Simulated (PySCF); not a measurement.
C2H7F3Ge2.
SMILES with atom numbers: `[F:1][C:2]([F:3])([F:4])[CH:5]([GeH3:6])[GeH3:7]` (hydrogens: H8 on C5; H9, H10, H11 on Ge6; H12, H13, H14 on Ge7)

Linear response at CAM-B3LYP/def2-SVPD (PySCF, frozen core in the response, non-relativistic). Geometry: PBE0-D3(BJ)/def2-SVP; no solvent, vibrations or thermal averaging. The CAM-B3LYP/def2-SVPD calculation is non-relativistic and has no spin–orbit coupling, an omission that weighs most on germanium.

Static isotropic polarisability: 87.92 au (13.03 Å³), principal values 77.8, 87.0, 98.9 au.

Problem. What is the polarisability at 1064 nm and at the sodium D line?

Solution. 88.70 au at 1064 nm (+0.9 %), 90.54 au at 589.3 nm (+3.0 %). The rise at 589.3 nm is 3.35 times that at 1064 nm; a pure ω² law gives 3.26. The lowest singlet lies at 153 nm, shorter than both wavelengths.

Problem. What is the isotropic C6 coefficient between two such molecules, C6 = (3/π)∫α(iω)² dω?

Solution. 2999 au (Eh·bohr⁶) by a ten-point quadrature over imaginary frequencies, which is 1790 eV·Å⁶ or 173 J·nm⁶/mol.

Problem. Which effective excitation energy ω̄ makes London's formula C6 = (3/4)α²ω̄ exact here?

Solution. ω̄ = 4·C6/(3α²) = 0.517 Eh = 14.1 eV. A one-pole form α(ω) = α/(1 − ω²/ω̄²) fitted to the 1064 nm value gives 12.4 eV. London's choice of the ionisation energy (10.98 eV, ΔSCF at the same level) gives C6 = 2340 au, 22 % too low.

Problem. How anisotropic is the static polarisability, by Δα² = ½[(α1 − α2)² + (α2 − α3)² + (α3 − α1)²]?

Solution. Δα = 18.4 au, or 0.21 of the isotropic value.

Problem. The lowest 10 singlets have (eV, f): 8.11, 0.017; 8.41, 0.380; 8.63, 0.001; 8.67, 0.011; 8.71, 0.026; 8.76, 0.007; 8.93, 0.035; 8.93, 0.018; 8.96, 0.000; 9.03, 0.048. What share of the static polarisability do they carry in the sum over states α = Σ f/ω²?

Solution. 5.53 au, 6.3 % of α; the largest term, 3.98 au, is that of the state at 8.41 eV. Their oscillator strengths add up to 0.54. Higher states carry the rest.

Problem. What three-body coefficient follows from the one-pole estimate C9 = (3/4)·α·C6?

Solution. 198000 au. This is an estimate from the two numbers above, not a computed integral.

Problem. How many electrons N does the Slater–Kirkwood formula C6 = (3/4)·√N·α^(3/2) need to give this C6?

Solution. N = (4·C6/3)²/α³ = 23.5; the species has 110 electrons in all.

The run took 11 min wall on one thread of an Arm Neoverse N1 (shared host), and the process peaked at 1.2 GiB of memory. This is the whole response run at CAM-B3LYP/def2-SVPD, SCF included.

Conformer computed: `[F:1][C:2]([F:3])([F:4])[CH:5]([GeH3:6])[GeH3:7]`: F1–C2–C5–Ge6 -63°.
